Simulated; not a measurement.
Reaction (cleavage of the Zn–B bond): `[CH3][Zn][BH]F` + PH₃ → `[CH3][Zn][PH2]` + `BF`

Isolated molecules relaxed with PBE0-D4/def2-TZVP; ΔE leaves out vibrations. CCSD(T)/CBS adds triple-zeta CCSD(T) − MP2 to the extrapolated MP2 energy (def2 sets, frozen cores). This one scheme is used for every species. DFT in def2-TZVPP. B3LYP here is the variant with VWN-RPA as its local correlation; programs differ in this. Scalar relativity is left out up to krypton. One conformer a species, not always the lowest.

`[CH3][Zn][BH]F`:

```xyz
8

C    -1.383    0.374    1.071
Zn    0.121   -0.033   -0.104
B     1.723   -0.466   -1.394
F     2.914   -0.783   -0.896
H    -2.334    0.098    0.607
H    -1.305   -0.170    2.017
H    -1.424    1.441    1.304
H     1.689   -0.461   -2.604
```

PH₃:

Cartesian coordinates in Å:
```
P 0.083 -0.366 0.443
H -1.192 0.156 0.099
H 0.397 -0.694 -0.903
H 0.711 0.904 0.361
```

`[CH3][Zn][PH2]`:

Cartesian coordinates in Å:
```
C 0.012 0.331 1.686
Zn 0.249 -0.028 -0.212
P 0.590 -0.446 -2.435
H 0.033 -0.599 2.261
H -0.947 0.822 1.871
H 0.806 0.980 2.061
H -0.422 0.482 -2.814
H -0.321 -1.541 -2.418
```

`BF`:

Cartesian coordinates in Å:
```
B -0.010 -0.014 0.047
F 0.258 0.347 -1.191
H -0.278 -1.163 0.249
H 0.030 0.830 0.895
```

CCSD(T)/CBS gives -87.6 kJ/mol.

Problem. Another level gave -89.7 kJ/mol. Which?
A. PBE-QIDH/def2-TZVPP
B. r2SCAN/def2-TZVPP
C. B3LYP/def2-TZVPP
D. RPA@PBE/def2-TZVPP

Solution. A. PBE-QIDH -89.7, r2SCAN -85.1, B3LYP -80.8, RPA@PBE/def2-TZVPP -75.0 kJ/mol.

Largest T1 diagnostic among the species: 0.014.

From PBE to PBE0 (25 % exact exchange), in def2-TZVPP and without D4, ΔE moves by −5.3 kJ/mol. Leaving LDA and LC-ωPBE aside and taking each functional with its dispersion term where it has one, the values, not all of them listed here, spread over 10.8 kJ/mol, from PBE-QIDH to BLYP-D4. At CCSD(T), def2-SVP lies +13.2 kJ/mol from the extrapolated value and def2-TZVPP +4.4 kJ/mol.

CCSD(T)/CBS has its own doubt, a few kJ/mol, so smaller differences from it don't rank the levels.

Wall times of runs on species here (4 to 8 atoms): CCSD(T)/def2-SVP single point (2 runs), 0.2 s each on 2 threads; BLYP-D4/def2-TZVPP single point (4 runs), 0.3 to 3.1 s each on 2 to 4 threads; CCSD(T)/def2-TZVPP single point (2 runs), 0.8 to 1 s each on 2 threads; LC-wPBE/def2-TZVPP single point (2 runs), 1.2 to 3.5 s each on 2 to 4 threads; PBE0-D4/def2-TZVP relaxation (4 runs), 1.9 to 33 s each on 2 to 4 threads; PBE0-D4/def2-TZVP vibrational analysis (4 runs), 2.1 s to 2.2 min each on 2 to 4 threads. They ran on Arm Neoverse V1 or Intel Xeon Platinum 8488C (where recorded). Some hosts were shared, and the program was a development build.
